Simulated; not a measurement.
Input:

Input:
```yaml
crystal:
  periodic: [false, false, false]
  atoms:
    - {symbol: I, position_ang: [-1.85979164, 0.09530544, 0.01461599]}
    - {symbol: C, position_ang: [-0.00420179, -1.24815986, 0.21982951]}
    - {symbol: I, position_ang: [1.86058508, 0.07601455, -0.02380418]}
    - {symbol: H, position_ang: [-0.01684171, -1.59100025, -0.83200298]}
basis:
  gaussian:
    orbitals: def2-SVPD
total_charge: -1
magnetization: {spin_polarized: false}
correlation: {method: ccsd_t, electrons: outside_noble_gas}
output: {forces: true}
```

Q: Predict the final energy.

A: -632.10453 Eh (CCSD(T)/def2-SVPD). The basis has 98 functions. The run takes around 29 core-seconds (rough).
